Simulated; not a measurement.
Consider the redistribution: `N[SiH2][NH][GeH2][NH2]` + `CC#C[SiH2]Cl` → `CC#[C][GeH2][NH2]` + `N[SiH2]N[SiH2]Cl`.

Isolated molecules relaxed with PBE0-D4/def2-TZVP; ΔE leaves out vibrations. CCSD(T)/CBS is the MP2 limit (def2-TZVPP, def2-QZVPP) plus CCSD(T) − MP2 in def2-TZVPP, frozen cores. Functionals use def2-TZVPP. For Ge outer-core shells are correlated without core-valence functions, which leaves a few kJ/mol of doubt a bond. Scalar relativity is left out up to krypton. One conformer a species, not always the lowest.

`N[SiH2][NH][GeH2][NH2]`:

Cartesian coordinates in Å:
```
N 2.354 -0.368 1.536
Si 0.955 0.420 0.942
N -0.145 -0.707 0.273
Ge -1.036 -0.546 -1.334
N -2.342 0.743 -1.400
H 2.948 -0.918 0.937
H 2.859 0.012 2.319
H 1.168 1.387 -0.178
H 0.453 1.182 2.121
H -0.434 -1.485 0.849
H -1.717 -1.903 -1.570
H -0.018 -0.163 -2.416
H -1.986 1.689 -1.388
H -3.057 0.659 -0.691
```

`CC#C[SiH2]Cl`:

```xyz
10

C     1.311    0.808   -1.643
C     0.496    0.259   -0.583
C    -0.188   -0.196    0.304
Si   -1.207   -0.881    1.626
Cl   -2.871    0.292    1.912
H     2.182    1.327   -1.235
H     0.737    1.521   -2.240
H     1.666    0.016   -2.308
H    -1.673   -2.239    1.268
H    -0.453   -0.907    2.898
```

`CC#[C][GeH2][NH2]`:

```xyz
12

C    -0.349    2.417   -1.314
C     0.042    1.210   -0.614
C     0.371    0.204   -0.029
Ge    0.853   -1.392    0.891
N    -0.565   -2.526    1.183
H    -1.358    2.321   -1.722
H    -0.335    3.279   -0.642
H     0.333    2.624   -2.142
H     1.875   -2.155    0.039
H     1.418   -1.010    2.265
H    -0.994   -2.855    0.328
H    -1.290   -2.117    1.757
```

`N[SiH2]N[SiH2]Cl`:

Z-matrix (Å, degrees):
```
Si
N 1 1.731
N 1 1.709 2 110.9
H 1 1.486 2 112.5 3 116.8
H 1 1.489 2 103.1 3 -125.0
Si 2 1.706 1 127.2 3 113.7
H 2 1.012 1 115.5 3 -51.1
H 3 1.007 1 122.0 2 -63.3
H 3 1.006 1 120.6 2 144.9
Cl 6 2.071 2 112.7 1 -80.7
H 6 1.480 2 109.7 1 161.6
H 6 1.477 2 109.8 1 37.3
```

| level | ΔE (kcal/mol) |
| --- | --- |
| PBE | -6.3 |
| r2SCAN | -6.6 |
| HF/def2-TZVPP | -7.9 |
| HF/CBS(def2) | -7.9 |

(1) What does CCSD(T)/CBS give? (Best estimate.)

Largest T1 diagnostic among the species: 0.011.

Answers

(1) Computed: -7.1 kcal/mol. The listed levels differ from it by 0.8, 0.5, -0.8, -0.8 kcal/mol.

CCSD(T)/CBS has its own doubt, a few kJ/mol and more with outer-core shells, so smaller differences from it don't rank the levels.

Wall-clock times of runs on species here (10 to 14 atoms): PBE0-D4/def2-TZVPP single point (4 runs), 2.3 to 4.7 s each on 2 to 4 threads, plus one NVIDIA H100 GPU for one of the runs; MP2/def2-QZVPP single point (4 runs), 7 to 31 s each on 2 to 4 threads, plus one NVIDIA H100 GPU for one of the runs; PBE0-D4/def2-TZVP relaxation (4 runs), 20 s to 3 min each on 2 to 4 threads, plus one NVIDIA H100 GPU for one of the runs; CCSD(T)/def2-TZVPP single point (4 runs), 14 s to 4.6 min each on 2 to 4 threads, plus one NVIDIA H100 GPU for one of the runs. They ran on various AMD EPYC, Arm Neoverse and Intel Xeon processors. The hosts and some GPUs were shared with other jobs. The program was a development build.
